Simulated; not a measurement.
Reactions of AlBFH3OS, SMILES `[OH][AlH][S]BF`.

Calculated with an electronic-structure code (gas phase, PBE0-D4/def2-TZVP geometries, no zero-point term in ΔE). CCSD(T)/CBS adds triple-zeta CCSD(T) − MP2 to the extrapolated MP2 energy (def2 sets, frozen cores). This one scheme is used for every species. DFT in def2-TZVPP. For As, Br, Se outer-core shells are correlated without core-valence functions, which leaves a few kJ/mol of doubt a bond. Scalar relativity is left out up to krypton. Each species was taken in one conformer, which may not be the lowest. Close contacts that the SMILES don't draw, and that count in the energies: F···Al 2.04 Å in `[OH][AlH][S]BF`; Br···Al 2.72 Å in `[OH][AlH][CH2]Br`.

```tsv
reaction	ωB97X-V (kcal/mol)	HF/CBS(def2) (kcal/mol)	PBE0-D4 (kcal/mol)	ωB97M-V (kcal/mol)	CCSD(T)/CBS(def2) (kcal/mol)
`[OH][AlH][S]BF` + `FCS` → `FBSCF` + `[OH][AlH][SH]`	2.8	-0.2	2.5	3.5	3.6
`[OH][AlH][S]BF` + `NCF` → `N[CH](F)[AlH][OH]` + `FBS`	36.7	37.1	37.0	37.0	38.5
`[OH][AlH][S]BF` + SiH₄ → `[OH][AlH][SiH3]` + `FBS`	28.7	28.0	26.8	30.9	30.3
`[OH][AlH][S]BF` + NH₃ → `NBF` + `[OH][AlH][SH]`	-10.8	-17.0	-10.6	-10.6	-9.4
`[OH][AlH][S]BF` + `CCO` → `CCOBF` + `[OH][AlH][SH]`	-15.8	-22.5	-14.7	-15.5	-14.8
`[OH][AlH][S]BF` + `CBr` → `[OH][AlH][CH2]Br` + `FBS`	28.6	27.7	28.0	28.4	29.1
`[OH][AlH][S]BF` + `[SiH3][SeH]` → `[OH][AlH][SiH2][SeH]` + `FBS`	27.5	28.2	25.3	29.4	28.9
`[OH][AlH][S]BF` + `[AsH3]` → `FB[AsH2]` + `[OH][AlH][SH]`	19.1	15.6	18.9	20.1	19.3
```

Largest T1 diagnostic: 0.014, for `[OH][AlH][S]BF`.

Wall times of runs on species here (4 to 11 atoms): PBE0-D4/def2-TZVPP single point (19 runs), 0.35 to 4.5 s each; B97M-V/def2-TZVPP single point (17 runs), 1 to 16 s each; PBE0-D4/def2-TZVP relaxation (19 runs), 1.4 s to 1.9 min each; PBE0-D4/def2-TZVP vibrational analysis (17 runs), 4.7 s to 2.9 min each. They ran on 2 to 4 threads of various AMD EPYC and Arm Neoverse processors (where recorded). Some hosts were shared, and the program was a development build.
